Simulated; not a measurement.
Consider the ligand exchange at the Si–C bond: `FB([SiH3])C[SiH3]` + `[OH][Mg][O][SiH3]` → `[SiH3][O][Mg][O][SiH3]` + `CB(F)[SiH3]`.

Isolated molecules relaxed with PBE0-D4/def2-TZVP; ΔE leaves out vibrations. CCSD(T)/CBS adds triple-zeta CCSD(T) − MP2 to the extrapolated MP2 energy (def2 sets, frozen cores). Functionals use def2-TZVPP. For Mg outer-core shells are correlated without core-valence functions, which leaves a few kJ/mol of doubt a bond. One conformer a species, not always the lowest.

Q: Is it downhill or uphill in electronic energy at CCSD(T)/CBS, and by how much? (Best estimate.)

A: the program gave: Downhill: ΔE = -114.1 kJ/mol.

Q: What do these levels give: LDA (SPW92), B97M-V, r2SCANh-D4, r2SCANh, CCSD/def2-SVP, CCSD/CBS(def2)? (Estimate.)

A: Computed: LDA (SPW92) -94.7, B97M-V -116.2, r2SCANh-D4 -109.1, r2SCANh -110.5, CCSD/def2-SVP -112.0, CCSD/CBS(def2) -117.6 kJ/mol.

Largest T1 diagnostic among the species: 0.013.

At CCSD(T), def2-SVP lies +4.7 kJ/mol from the extrapolated value and def2-TZVPP +2.3 kJ/mol. In def2-TZVPP, CCSD(T) changes the Hartree–Fock value by +25.2 kJ/mol (the triples alone add +3.5 kJ/mol) and MP2 changes it by +26.3 kJ/mol. From PBE to PBE0 (25 % exact exchange), in def2-TZVPP and without D4, ΔE moves by −4.9 kJ/mol.

Wall times of runs on species here (8 to 13 atoms): PBE0-D4/def2-TZVPP single point (4 runs), 1.6 to 4.4 s each; CCSD(T)/def2-TZVPP single point (4 runs), 52 s to 4.4 min each. They ran on 2 to 4 threads of Arm Neoverse V1 or Arm Neoverse V2 (where recorded). Some hosts were shared, so the times are rough. The program was a development build.
